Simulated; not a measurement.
A nudged elastic band was laid between two geometries of F$_{2}$H$_{2}$SSi (6 atoms, charge 0, multiplicity 1).

Level of theory: RKS PBE-D4/STO-3G.

| Item | Value |
| --- | --- |
| movable images | 5 |
| climbing image | yes |
| spring | 5.0 eV/Å² |
| optimiser | quadratic models (default) |
| start path | through a guess of the saddle point |
| force threshold | 0.05 eV/Å |
| iteration limit | 60 |
| end points | relaxed |

Image 0:

```xyz
6
Properties=species:S:1:pos:R:3
F -0.402 -1.572 0.726
Si 0.423 -0.310 0.044
F 0.511 -0.700 -1.561
S -0.552 1.567 0.370
H 1.771 -0.217 0.619
H -1.708 1.167 -0.244
```

Image 6:

```xyz
6
Properties=species:S:1:pos:R:3
F -0.216 -1.808 0.712
Si 0.237 -0.425 -0.071
F 0.687 -0.935 -1.577
S -1.391 0.974 -0.176
H 1.391 0.182 0.614
H -0.666 1.949 0.452
```

(1) What changes between the two ends?

(2) What energy profile does the band end with?

(3) What is the geometry of the highest image?

(4) What are the harmonic wavenumbers there?

Answers

(1) No bond is made or broken. The dihedral F3–Si2–S4–H6 goes from 59 to -121°.

(2) The forces met the threshold. The highest image is number 3 of 0 to 6, 2.2 kcal/mol above the first end and 1.2 kcal/mol above the last; the last end lies 1.0 kcal/mol above the first. A vibrational analysis at the climbing image gives one clearly imaginary mode, 161i cm⁻¹: a first-order saddle point. Limits of this set-up: minimal basis.

| image | path coordinate (Å) | energy (kcal/mol) | dihedral F3–Si2–S4–H6 (°) |
| --- | --- | --- | --- |
| 0 | 0.00 | 0.0 | 59 |
| 1 | 0.48 | 0.6 | 30 |
| 2 | 0.96 | 1.8 | 1 |
| 3 | 1.45 | 2.2 | -29 |
| 4 | 1.96 | 1.8 | -59 |
| 5 | 2.48 | 1.2 | -90 |
| 6 | 2.99 | 1.0 | -121 |

(3) 
```xyz
6
Properties=species:S:1:pos:R:3
F -0.057 -1.769 0.932
Si 0.314 -0.387 0.107
F 0.208 -0.740 -1.506
S -1.091 1.161 0.632
H 1.710 -0.028 0.415
H -1.042 1.698 -0.627
```

(4) 161i, 197, 234, 306, 548, 808, 821, 854, 880, 989, 2448, 2881 cm⁻¹.

The run took 43 s on 1 thread of Arm Neoverse V2, with other jobs on the host, peak memory 0.087 GiB.
